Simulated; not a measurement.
`SC[O][SnH3]` and `O[SiH2]OCS` differ in one atom or group.

PBE0-D4/def2-TZVP geometries, multiplicity 1. Each molecule was computed in one conformer, which needn't be the lowest.

Elements past krypton have def2 core potentials.

```tsv
property	`SC[O][SnH3]`
HOMO–LUMO gap (PBE0/def2-TZVPP) / eV	6.74
LUMO energy (B3LYP/def2-TZVPP) / eV	-0.71
HOMO energy (PBE0/def2-TZVPP) / eV	-7.20
size of the dipole moment (ωB97M-V/def2-TZVPP) / D	0.75
LUMO energy (ωB97M-V/def2-TZVPP) / eV	1.04
size of the dipole moment (B3LYP/def2-TZVPP) / D	0.67
```

(1) Give the same properties after the change, and the shifts. (Estimate.)

Results:

(1) Computed: 
```csv
property,`O[SiH2]OCS`,shift
HOMO–LUMO gap (PBE0/def2-TZVPP) / eV,7.65,0.91
LUMO energy (B3LYP/def2-TZVPP) / eV,-0.22,0.49
HOMO energy (PBE0/def2-TZVPP) / eV,-7.59,-0.39
size of the dipole moment (ωB97M-V/def2-TZVPP) / D,1.66,0.91
LUMO energy (ωB97M-V/def2-TZVPP) / eV,1.86,0.82
size of the dipole moment (B3LYP/def2-TZVPP) / D,1.64,0.97
```

With PBE0 the HOMO falls by 0.39 eV and the LUMO rises by 0.52 eV, so the gap widens by about 0.91 eV. PBE moves the HOMO by -0.40 eV and ωB97M-V by -0.41 eV. Dipoles are sizes alone; their direction can turn.

B3LYP here is the variant with VWN-RPA as its local correlation; programs differ in this.

Positive LUMOs are unbound, so they and the gaps depend on the basis.

Wall times of runs on species here (10 to 11 atoms): PBE0-D4/def2-TZVPP single point (2 runs), 2.9 to 3.5 s each; wB97M-V/def2-TZVPP single point (2 runs), 12 to 13 s each; PBE0-D4/def2-TZVP relaxation (2 runs), 28 to 45 s each. They ran on 4 threads of Arm Neoverse V1 or Arm Neoverse V2. The hosts were shared, and the program was a development build.
